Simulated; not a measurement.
Reaction (ligand exchange at the Si–O bond): `N=C(F)O[SiH3]` + `C[CH2][AlH][OH]` → `C[CH2][AlH][O][SiH3]` + `N=C(O)F`

Program: an electronic-structure code. Geometries: PBE0-D4/def2-TZVP. ΔE: electronic, gas phase. CCSD(T)/CBS is the MP2 limit (def2-TZVPP, def2-QZVPP) plus CCSD(T) − MP2 in def2-TZVPP, frozen cores. Each species was taken in one conformer, which may not be the lowest.

| species | CCSD(T)/CBS(def2) energy (Eh) |
| --- | --- |
| `N=C(F)O[SiH3]` | -559.21604 |
| `C[CH2][AlH][OH]` | -397.56357 |
| `C[CH2][AlH][O][SiH3]` | -687.88541 |
| `N=C(O)F` | -268.91127 |

Question: Work out ΔE.

Answer: ΔE = (-687.88541) + (-268.91127) − (-559.21604) − (-397.56357) = -0.01707 Eh = -44.8 kJ/mol.

Largest T1 diagnostic among the species: 0.013.

In def2-TZVPP, CCSD(T) changes the Hartree–Fock value by +11.1 kJ/mol (the triples alone add +2.1 kJ/mol) and MP2 changes it by +11.1 kJ/mol. At CCSD(T), def2-SVP lies −12.3 kJ/mol from the extrapolated value and def2-TZVPP −1.6 kJ/mol. Leaving LDA and LC-ωPBE aside and taking each functional with its dispersion term where it has one, the values, not all of them listed here, spread over 9.9 kJ/mol, from BHLYP-D4 to revPBE-D4.

Wall times of runs on species here (6 to 14 atoms): revPBE-D4/def2-TZVPP single point (4 runs), 1.9 to 6 s each; PBE0-D4/def2-TZVP vibrational analysis (4 runs), 36 s to 3.4 min each. They ran on 2 to 4 threads of various AMD EPYC, Arm Neoverse and Intel Xeon processors (where recorded). Some hosts were shared, so the times are rough. The program was a development build.
